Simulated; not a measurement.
Values are calculated unless marked as measured or tabulated.
Ionisation ladder of molybdenum, from Mo I to Mo VII. Each ion is in the ground configuration listed by NIST, and IE = E(next ion) - E(this ion). Level of theory: Dirac Kohn-Sham, BLYP, spin-unpolarised, spherical densities, finite nucleus; open shells fill j = l - 1/2 first; Fermi nuclear charge, rms radius 4.4091 fm (a radial shooting solver on a logarithmic mesh with Libxc functionals).

species  configuration  E (hartree)  IE, Delta-SCF (eV)  -e(HOMO) (eV)   HOMO  <r> HOMO (bohr)  IE, NIST (eV)       kind  error (eV)
Mo I      [Kr] 4d5 5s1  -4049.69339               6.914          3.490  4d5/2             2.03          7.092       exp.      -0.179
Mo II         [Kr] 4d5  -4049.43932              15.232         10.215  4d5/2             1.92           16.2  semi-emp.      -0.928
Mo III        [Kr] 4d4  -4048.87957              26.736         20.813  4d3/2             1.73           27.1  semi-emp.      -0.394
Mo IV         [Kr] 4d3  -4047.89705              39.513         32.903  4d3/2             1.61           40.3  semi-emp.      -0.817
Mo V          [Kr] 4d2  -4046.44496              53.512         46.325  4d3/2             1.52          54.42  semi-emp.      -0.905
Mo VI         [Kr] 4d1  -4044.47845              68.565         60.873  4d3/2             1.45         68.827       exp.      -0.262
Mo VII            [Kr]  -4041.95874              125.41         115.99  4p3/2             1.16         125.64  semi-emp.        -0.2

Reference values: NIST Atomic Spectra Database (exp. = measured, semi-emp. = semi-empirical, theory = theoretical value adopted there). Errors are taken from the NIST values before rounding. The ionisation energy per charge of the ion left behind rises most, in proportion, at Mo VII ([Kr]), from 11.427 to 17.915 eV. Against the entries that are not theoretical the mean signed error is -2.0 % and the largest -5.7 %. Spin polarisation and multiplet splitting are left out, so open shells lie too high by an amount that depends on their filling.

Beside tabulated values, note that spin-unpolarised runs miss the spin-polarisation part of the exchange energy of open shells.

Cost: 8 timed runs behind this needed 0.07 to 2.4 s of wall time each (median 0.08 s), on one thread (processor not recorded).
